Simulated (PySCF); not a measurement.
Intended: N$_{2}$O, triplet, at a GFN2-xTB geometry (a higher spin typed on purpose: for a closed-shell molecule this is an excited state), LC-WPBE/def2-SVP, TDA run with PySCF.

Input for PySCF:
```python
from pyscf import gto, scf, dft, tdscf

mol = gto.Mole()
mol.atom = '''
    N    -1.11073356   -0.21234383    0.02998486
    N    -0.06984713    0.37123368   -0.09875693
    O     1.03300810   -0.13902863    0.06017555
'''
mol.basis = 'def2-svp'
mol.spin = 2
mol.verbose = 4
mol.build()

mf = dft.UKS(mol)
mf.xc = 'lc_wpbe'
mf.kernel()
td = mf.TDA()
td.nstates = 5
td.analyze()
td.kernel()
```

Output, abridged:

```
SCF conv_tol_grad = None
SCF max_cycles = 50
direct_scf = True
direct_scf_tol = 1e-13
number electrons alpha = 12  beta = 10
XC library pyscf.dft.libxc version 7.1.2
    S. Lehtola, C. Steigemann, M. J. T. Oliveira, and M. A. L. Marques,  SoftwareX 7, 1–5 (2018)
XC functionals = lc_wpbe
    O. A. Vydrov and G. E. Scuseria,  J. Chem. Phys. 125, 234109 (2006)
radial grids:
    Treutler-Ahlrichs [JCP 102, 346 (1995); DOI:10.1063/1.469408] (M4) radial grids

becke partition: Becke, JCP 88, 2547 (1988); DOI:10.1063/1.454033
pruning grids: <function nwchem_prune>
grids dens level: 3
symmetrized grids: False
atomic radii adjust function: <function treutler_atomic_radii_adjust>
small_rho_cutoff = 0
Set gradient conv threshold to 3.16228e-05
tot grids = 41888
init E= -184.648795320403

cycle= 1 E= -184.169312439836  delta_E= 0.479  |g|= 0.522  |ddm|= 1.68
cycle= 2 E= -184.116506879855  delta_E= 0.0528  |g|= 0.692  |ddm|= 0.75
cycle= 3 E= -184.284274888537  delta_E= -0.168  |g|= 0.07  |ddm|= 0.429
cycle= 4 E= -184.286745139965  delta_E= -0.00247  |g|= 0.0512  |ddm|= 0.0853
cycle= 5 E= -184.288409654347  delta_E= -0.00166  |g|= 0.0202  |ddm|= 0.0542
cycle= 6 E= -184.289069358005  delta_E= -0.00066  |g|= 0.00788  |ddm|= 0.0394
cycle= 7 E= -184.289278986089  delta_E= -0.00021  |g|= 0.00291  |ddm|= 0.03
cycle= 8 E= -184.28930401058  delta_E= -2.5e-05  |g|= 0.0011  |ddm|= 0.0106
cycle= 9 E= -184.289307851942  delta_E= -3.84e-06  |g|= 0.000421  |ddm|= 0.00413
cycle= 10 E= -184.289308426685  delta_E= -5.75e-07  |g|= 0.000223  |ddm|= 0.00171
cycle= 11 E= -184.289308492868  delta_E= -6.62e-08  |g|= 0.000134  |ddm|= 0.000991
cycle= 12 E= -184.289308784636  delta_E= -2.92e-07  |g|= 8.54e-05  |ddm|= 0.000702
cycle= 13 E= -184.289308824892  delta_E= -4.03e-08  |g|= 4.11e-05  |ddm|= 0.000529
cycle= 14 E= -184.289308831337  delta_E= -6.44e-09  |g|= 1.49e-05  |ddm|= 0.000219
cycle= 15 E= -184.289308898492  delta_E= -6.72e-08  |g|= 5.53e-06  |ddm|= 8.39e-05
cycle= 16 E= -184.289308898545  delta_E= -5.29e-11  |g|= 2.05e-06  |ddm|= 1.41e-05
Extra cycle  E= -184.289308898548  delta_E= -3.52e-12  |g|= 1.81e-06  |ddm|= 3.77e-06
converged SCF energy = -184.289308898548  <S^2> = 2.0052975  2S+1 = 3.0035296
Traceback (most recent call last):
  File "input.py", line 19, in <module>
  File "site-packages/pyscf/tdscf/uhf.py", line 573, in analyze
TypeError: unsupported operand type(s) for *: 'NoneType' and 'float'
```

### Question
Why isn't this the intended calculation, and what should change?

### Answer
td.analyze() was called ahead of td.kernel(). The run stops with an error: `TypeError: unsupported operand type(s) for *: 'NoneType' and 'float'`. Mend: kernel first.
```diff
 td.nstates = 5
+td.kernel()
 td.analyze()
-td.kernel()
```
The mended run converges to -184.28931 Eh.
